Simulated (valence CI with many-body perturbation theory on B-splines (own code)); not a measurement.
## Energy levels of Rn44+

Computed by valence CI with perturbative core correlation (CI+MBPT): six valence electrons over a frozen Dirac-Fock core [Kr], radial functions for each j: 7 s, 7 p, 8 d, 6 f, 4 g, 1 h, with the one-electron correlation potential Σ1 (screened to all orders), the two-electron term Σ2, the three-electron term Σ3, Breit, model QED; selected single and double excitations, second order for the rest, scaled by the run's own slope (own B-spline code, finite nucleus).

No measured spectrum was set against this ion. As an estimate, large intervals hold to a few tenths of a per cent, small ones and those within an open d or f shell to about a per cent. Among the levels kept, up to 700 cm⁻¹ of a level comes from second order outside the variational space, and about a tenth of that is noise between levels of different J, which matters for small intervals. The list stops below the first excitations out of the core. Only levels of the ground parity were solved; by the run's estimate the other parity begins above the list, which can be wrong where configurations are misplaced.

Levels 1 to 34 of 34, with energies above the lowest level, (4d3/2^4 4d5/2^2) J=4. "Leading %" is the weight of the configuration and term that name the level; weights of strongly mixed levels are sums over their largest components and can fall short, and the name can then belong to a minority configuration. In the jj column 3d3/2^4 stands for four electrons in 3d with j = 3/2.

| No. | Configuration | Term | J | E (cm⁻¹) | Leading % | g | Leading jj | Second component |
| --- | --- | --- | --- | --- | --- | --- | --- | --- |
| 1 | 4d6 | 3F | 4 | 0 | 41 | 1.235 | 4d3/2^4 4d5/2^2 (98 %) | 28 % 4d6 5D |
| 2 | 4d6 | 3P | 2 | 28162 | 38 | 1.254 | 4d3/2^4 4d5/2^2 (98 %) | 22 % 4d6 3D |
| 3 | 4d6 | 3P | 0 | 98923 | 56 |  | 4d3/2^4 4d5/2^2 (94 %) | 30 % 4d6 1S |
| 4 | 4d6 | 5D | 3 | 288220 | 59 | 1.338 | 4d3/2^3 4d5/2^3 (98 %) | 25 % 4d6 3F |
| 5 | 4d6 | 5D | 4 | 293750 | 45 | 1.185 | 4d3/2^3 4d5/2^3 (98 %) | 22 % 4d6 3H |
| 6 | 4d6 | 5D | 1 | 306610 | 45 | 1.257 | 4d3/2^3 4d5/2^3 (98 %) | 31 % 4d6 3P |
| 7 | 4d6 | 3G | 5 | 326050 | 61 | 1.130 | 4d3/2^3 4d5/2^3 (99 %) | 38 % 4d6 3H |
| 8 | 4d6 | 3H | 6 | 328790 | 65 | 1.103 | 4d3/2^3 4d5/2^3 (99 %) | 35 % 4d6 1I |
| 9 | 4d6 | 3F | 2 | 349940 | 47 | 0.992 | 4d3/2^3 4d5/2^3 (98 %) | 23 % 4d6 3P |
| 10 | 4d6 | 3D | 3 | 356540 | 32 | 1.064 | 4d3/2^3 4d5/2^3 (98 %) | 26 % 4d6 3G |
| 11 | 4d6 | 3P | 0 | 386180 | 62 |  | 4d3/2^3 4d5/2^3 (93 %) | 32 % 4d6 1S |
| 12 | 4d6 | 3P | 1 | 405960 | 68 | 1.241 | 4d3/2^3 4d5/2^3 (98 %) | 25 % 4d6 3D |
| 13 | 4d6 | 1G | 4 | 409760 | 46 | 1.052 | 4d3/2^3 4d5/2^3 (97 %) | 24 % 4d6 3G |
| 14 | 4d6 | 3D | 2 | 410660 | 29 | 1.122 | 4d3/2^3 4d5/2^3 (94 %) | 23 % 4d6 1D |
| 15 | 4d6 | 3F | 3 | 415020 | 57 | 1.061 | 4d3/2^3 4d5/2^3 (99 %) | 37 % 4d6 1F |
| 16 | 4d6 | 5D | 2 | 599680 | 64 | 1.435 | 4d3/2^2 4d5/2^4 (98 %) | 24 % 4d6 3P |
| 17 | 4d6 | 5D | 0 | 610840 | 64 |  | 4d3/2^2 4d5/2^4 (98 %) | 34 % 4d6 1S |
| 18 | 4d6 | 3H | 4 | 625270 | 42 | 1.104 | 4d3/2^2 4d5/2^4 (98 %) | 35 % 4d6 3F |
| 19 | 4d6 | 5D | 3 | 634130 | 33 | 1.203 | 4d3/2^2 4d5/2^4 (96 %) | 21 % 4d6 3D |
| 20 | 4d6 | 3H | 5 | 642930 | 61 | 1.091 | 4d3/2^2 4d5/2^4 (99 %) | 38 % 4d6 3G |
| 21 | 4d6 | 1I | 6 | 658270 | 65 | 1.052 | 4d3/2^2 4d5/2^4 (99 %) | 35 % 4d6 3H |
| 22 | 4d6 | 3F | 3 | 665570 | 42 | 0.982 | 4d3/2^2 4d5/2^4 (98 %) | 38 % 4d6 3G |
| 23 | 4d6 | 3D | 1 | 670090 | 50 | 0.985 | 4d3/2^2 4d5/2^4 (97 %) | 40 % 4d6 3P |
| 24 | 4d6 | 1G | 4 | 683280 | 49 | 1.044 | 4d3/2^2 4d5/2^4 (98 %) | 35 % 4d6 3G |
| 25 | 4d6 | 3F | 2 | 685840 | 35 | 1.050 | 4d3/2^2 4d5/2^4 (97 %) | 31 % 4d6 3P |
| 26 | 4d6 | 3F | 2 | 730130 | 65 | 0.897 | 4d3/2^2 4d5/2^4 (98 %) | 21 % 4d6 3P |
| 27 | 4d6 | 3F | 4 | 747740 | 61 | 1.157 | 4d3/2^2 4d5/2^4 (98 %) | 33 % 4d6 1G |
| 28 | 4d6 | 1D | 2 | 809710 | 76 | 1.028 | 4d3/2^2 4d5/2^4 (97 %) | 10 % 4d6 3P |
| 29 | 4d6 | 1S | 0 | 876070 | 78 |  | 4d3/2^2 4d5/2^4 (95 %) | 19 % 4d6 3P |
| 30 | 4d6 | 3P | 1 | 939030 | 59 | 1.495 | 4d3/2 4d5/2^5 (98 %) | 40 % 4d6 5D |
| 31 | 4d6 | 1G | 4 | 988930 | 36 | 1.033 | 4d3/2 4d5/2^5 (98 %) | 23 % 4d6 3F |
| 32 | 4d6 | 3P | 2 | 1007600 | 29 | 1.175 | 4d3/2 4d5/2^5 (97 %) | 26 % 4d6 1D |
| 33 | 4d6 | 3F | 3 | 1015500 | 37 | 1.066 | 4d3/2 4d5/2^5 (98 %) | 24 % 4d6 1F |
| 34 | 4d6 | 3P | 0 | 1303800 | 61 |  | 4d5/2^6 (97 %) | 24 % 4d6 1S |

The ionisation energy to 4d5 2D_5/2 of the next ion comes out as 2294.2 eV (NIST: 2293 ± 4 eV (theoretical)). All 34 levels together are meant to be complete up to 1322500 cm⁻¹.

Timing: the run behind this needed 17 min of wall time on one thread of Intel Xeon at 2.3 GHz. The host was shared with other jobs.
